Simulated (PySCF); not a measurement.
Correlation energy of Rn⁺ (radon, charge +1)

[Xe] 4f14 5d10 6s2 6p5, 2P determinant. All numbers are calculated (PySCF 2.14, scalar relativity by spin-free X2C-1e, in ANO-RCC-VTZP (8s7p5d3f2g, 93 functions)). Frozen: [Kr] 4d10 4f14; 25 electrons correlated.

```
  level  correlation energy (mhartree)
   CCSD                        -713.06
    (T)                         -16.85
CCSD(T)                        -729.91
```

Diagnostics: T1 = 0.0050, D1 = 0.0250, largest double amplitude 0.033.

Question: Is a single reference adequate?

Answer: Yes, within this model without spin-orbit coupling: T1 lies below 0.03 and no double amplitude reaches 0.07.
